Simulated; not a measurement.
All-electron atom: the curium ion Cm75+ in [Ne] 3s2 3p5 3d3 4f1 (not the ground configuration).

All-electron calculation, Dirac Kohn-Sham, PBE, spin-unpolarised, spherical densities, finite nucleus; open shells are shared between the two j in proportion to 2j + 1; Fermi nuclear charge, rms radius 5.8153 fm. Program: a radial shooting solver on a logarithmic mesh with Libxc functionals.

Energy parts (hartree):
total: -24539.7305
kinetic: 32082.8010
electron-nucleus: -58877.6055
Hartree: 2533.1358
exchange-correlation: -278.0619

Orbitals (lengths in bohr, moments of r in powers of bohr; r(90%) holds 90 % of the orbital's charge):
orbital      occ.  eigenvalue (hartree)  <1/r>  r(90%)      <r^2>
1s1/2           2             -4953.023  132.4  0.0238  0.0002318
2s1/2           2             -1123.770  34.05  0.0834   0.003343
2p1/2           2             -1096.520  34.02  0.0718   0.002274
2p3/2           4             -919.8889  24.13  0.0857   0.003395
3s1/2           2             -432.0732  13.01   0.194    0.01996
3p1/2     1.66667             -421.1206  12.92   0.185    0.01761
3p3/2     3.33333             -374.9550  10.24   0.207    0.02246
3d3/2         1.2             -360.0572  10.09   0.182    0.01626
3d5/2         1.8             -350.3854  9.574   0.188    0.01751
4f5/2    0.428571             -185.0100  5.075   0.327    0.05603
4f7/2    0.571429             -183.5410  4.993   0.330    0.05741

The highest occupied level is 4f7/2 at -4994.4 eV. The density falls to 0.001 e/bohr^3 at r = 0.61 bohr. The electron density at the nucleus is 8.599e+06 e/bohr^3. Summed over all electrons, <r^2> = 0.2773 bohr^2, which gives a Langevin (diamagnetic) susceptibility term of -0.22 x 10^-6 cm^3/mol.

The calculation behind this needed 0.11 s of wall time on one thread of Arm Neoverse N1. The host was shared with other jobs, which can slow a run.
